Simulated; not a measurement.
Values are calculated unless marked as measured or tabulated.
S+, configuration [Ne] 3s1.5 3p3 3d0.5 (fractional occupations, a model configuration).

Code: a radial shooting solver on a logarithmic mesh with Libxc functionals. Model: non-relativistic Kohn-Sham, r2SCAN, spin-unpolarised, spherical densities, point nucleus; meta-GGA in the generalised Kohn-Sham scheme.

Energy parts (Ry):
part                       energy
total                  -794.27483
kinetic                 793.29422
electron-nucleus      -1875.25237
Hartree                 337.78466
exchange-correlation    -50.10133

Orbitals (lengths in bohr, moments of r in powers of bohr; r(max) is where P^2 peaks):
| orbital | occ. | eigenvalue (Ry) | r(max) |
|---|---|---|---|
| 1s | 2 | -178.3388 | 0.06373 |
| 2s | 2 | -16.91411 | 0.3893 |
| 2p | 6 | -12.80160 | 0.3267 |
| 3s | 1.5 | -2.20273 | 1.392 |
| 3p | 3 | -1.36502 | 1.537 |
| 3d | 0.5 | -0.32840 | 2.215 |

The highest occupied level is 3d at -4.468 eV. The electron density at the nucleus is 2669 e/bohr^3. Summed over all electrons, <r^2> = 25.82 bohr^2, which gives a Langevin (diamagnetic) susceptibility term of -20.5 x 10^-6 cm^3/mol.

Run time: the calculation behind this took 0.05 s (wall time) on one thread (processor not recorded).
